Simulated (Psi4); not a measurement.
CN, charge -1, singlet, at a GFN2-xTB geometry (a state made from the parent by changing its charge) (a gas-phase anion, which may not be bound at this level); CAM-B3LYP/def2-TZVP (Psi4).

The Psi4 input:
```
memory 2 GB

molecule {
-1 1
C    -0.00000000   -0.00000000   -0.64624071
N     0.00000000    0.00000000    0.55392061
}

set {
  basis def2-tzvp
}

energy('cam-b3lyp')
print_variables()
```

What does Psi4 print? Leave out banner, timings and long lists.


```
   => Loading Basis Set <=

    Name: DEF2-TZVP
    Role: ORBITAL
    Keyword: BASIS

         ---------------------------------------------------------
                                   SCF
               by Justin Turney, Rob Parrish, Andy Simmonett
                          and Daniel G. A. Smith
                              RKS Reference
         ---------------------------------------------------------

  ==> Geometry <==

    Molecular point group: c2v
    Full point group: C_inf_v

    Geometry (in Angstrom), charge = -1, multiplicity = 1:

       Center              X                  Y                   Z               Mass
    ------------   -----------------  -----------------  -----------------  -----------------
         C            0.000000000000     0.000000000000    -0.646306193581    12.000000000000
         N            0.000000000000     0.000000000000     0.553855126419    14.003074004430

  Running in c2v symmetry.

  Rotational constants: A = ************  B =      1.81108  C =      1.81108 [cm^-1]
  Rotational constants: A = ************  B =  54294.77150  C =  54294.77150 [MHz]
  Nuclear repulsion =   18.518712841153722

  Charge       = -1
  Multiplicity = 1
  Electrons    = 14
  Nalpha       = 7
  Nbeta        = 7

  ==> Algorithm <==

  SCF Algorithm Type is DF.
  DIIS enabled.
  MOM disabled.
  Fractional occupation disabled.
  Guess Type is SAD.
  Energy threshold   = 1.00e-06
  Density threshold  = 1.00e-06
  Integral threshold = 1.00e-12

  ==> Primary Basis <==

  Basis Set: DEF2-TZVP
    Blend: DEF2-TZVP
    Number of shells: 22
    Number of basis functions: 62
    Number of Cartesian functions: 72
    Spherical Harmonics?: true
    Max angular momentum: 3

  ==> DFT Potential <==

   => LibXC <=

    Version 7.1.2
    S. Lehtola, C. Steigemann, M. J. T. Oliveira, and M. A. L. Marques,  SoftwareX 7, 1–5 (2018) (10.1016/j.softx.2017.11.002)

   => Composite Functional: CAM-B3LYP <=

    CAM-B3LYP Hyb-GGA Exchange-Correlation Functional

    T. Yanai, D. P. Tew, and N. C. Handy,  Chem. Phys. Lett. 393, 51 (2004) (10.1016/j.cplett.2004.06.011)

    Deriv               =              1
    GGA                 =           TRUE
    Meta                =          FALSE

    Exchange Hybrid     =           TRUE
    MP2 Hybrid          =          FALSE

   => Exchange Functionals <=

    0.3500         Becke 88 [omega = 0.3300]
    0.4600   Short-range recipe for B88 functional - erf [omega = 0.3300]

   => Exact (HF) Exchange <=

    0.4600            HF,LR [omega = 0.3300]
    0.1900               HF

   => Correlation Functionals <=

    0.1900   Vosko, Wilk & Nusair (VWN5)
    0.8100   Lee, Yang & Parr

   => LibXC Density Thresholds  <==

    XC_HYB_GGA_XC_CAM_B3LYP:  1.00E-14

   => Molecular Quadrature <=

    Radial Scheme          =       TREUTLER
    Pruning Scheme         =           NONE
    Nuclear Scheme         =       TREUTLER

    Blocking Scheme        =         OCTREE
    BS radius alpha        =              1
    Pruning alpha          =              1
    Radial Points          =             75
    Spherical Points       =            302
    Total Points           =          43571
    Total Blocks           =            394
    Max Points             =            253
    Max Functions          =             62
    Weights Tolerance      =       1.00E-15

   => Loading Basis Set <=

    Name: (DEF2-TZVP AUX)
    Role: JKFIT
    Keyword: DF_BASIS_SCF

  ==> Integral Setup <==

  SCF_SUBTYPE=INCORE selected. In-core MEM_DF algorithm will be used.
  Using in-core AOs.

  ==> MemDFJK: Density-Fitted J/K Matrices <==

    J tasked:                   Yes
    K tasked:                   Yes
    wK tasked:                  Yes
    Omega:                3.300E-01
    Algorithm:                 Core
    Schwarz Cutoff:           1E-12
    Mask sparsity (%):       0.0520
    Fitting Condition:        1E-10

   => Auxiliary Basis Set <=

  Basis Set: (DEF2-TZVP AUX)
    Blend: DEF2-UNIVERSAL-JKFIT
    Number of shells: 50
    Number of basis functions: 152
    Number of Cartesian functions: 182
    Spherical Harmonics?: true
    Max angular momentum: 4

  Minimum eigenvalue in the overlap matrix is 8.0111300545E-04.
  Reciprocal condition number of the overlap matrix is 1.6756648496E-04.
    Using symmetric orthogonalization.

  ==> Pre-Iterations <==

  SCF Guess: Superposition of Atomic Densities via on-the-fly atomic UHF (no occupation information).

   -------------------------
    Irrep   Nso     Nmo
   -------------------------
     A1        28      28
     A2         6       6
     B1        14      14
     B2        14      14
   -------------------------
    Total      62      62
   -------------------------

  ==> Iterations <==

                           Total Energy        Delta E     RMS |[F,P]|

   @DF-RKS iter SAD:   -91.93602635330660   -9.19360e+01   0.00000e+00
   @DF-RKS iter   1:   -92.65540948395832   -7.19383e-01   1.78736e-02 ADIIS/DIIS
   @DF-RKS iter   2:   -92.60202720531268    5.33823e-02   2.08108e-02 ADIIS/DIIS
   @DF-RKS iter   3:   -92.83144392783055   -2.29417e-01   5.19374e-03 ADIIS/DIIS
   @DF-RKS iter   4:   -92.84582863839013   -1.43847e-02   9.14307e-04 ADIIS/DIIS
   @DF-RKS iter   5:   -92.84626532708775   -4.36689e-04   8.20188e-05 DIIS
   @DF-RKS iter   6:   -92.84626990124494   -4.57416e-06   1.18423e-05 DIIS
   @DF-RKS iter   7:   -92.84627002212049   -1.20876e-07   1.19565e-06 DIIS
   @DF-RKS iter   8:   -92.84627002420802   -2.08753e-09   2.34745e-07 DIIS
  Energy and wave function converged.

  ==> Post-Iterations <==

   Electrons on quadrature grid:
      Ntotal   =   13.9999999278 ; deviation = -7.215e-08

    Orbital Energies [Eh]
    ---------------------

    Doubly Occupied:

[...]
       5A1    -0.099978

    Virtual:

[...]
      28A1    32.081795

    Final Occupation by Irrep:
             A1    A2    B1    B2
    DOCC [     5,    0,    1,    1 ]
    NA   [     5,    0,    1,    1 ]
    NB   [     5,    0,    1,    1 ]

  @DF-RKS Final Energy:   -92.84627002420802

   => Energetics <=

    Nuclear Repulsion Energy =             18.5187128411537216
    One-Electron Energy =                -165.8602910218386910
    Two-Electron Energy =                  63.5378199483454367
    DFT Exchange-Correlation Energy =      -9.0425117918685078
    Empirical Dispersion Energy =           0.0000000000000000
    VV10 Nonlocal Energy =                  0.0000000000000000
    Total Energy =                        -92.8462700242080388

Computation Completed

Properties will be evaluated at   0.000000,   0.000000,   0.000000 [a0]

Properties computed using the SCF density matrix

 Multipole Moments:

 ------------------------------------------------------------------------------------
     Multipole            Electronic (a.u.)      Nuclear  (a.u.)        Total (a.u.)
 ------------------------------------------------------------------------------------

 L = 1.  Multiply by 2.5417464519 to convert [e a0] to [Debye]
 Dipole X            :          0.0000000            0.0000000            0.0000000
 Dipole Y            :          0.0000000            0.0000000            0.0000000
 Dipole Z            :          0.2345576           -0.0016087            0.2329489
 Magnitude           :                                                    0.2329489

 ------------------------------------------------------------------------------------

  Variable Map:
  ----------------------------------------------------------------------------
[...]
  Array Variable Map:
  ----------------------------------------------------------------------------
[...]
[...]
```
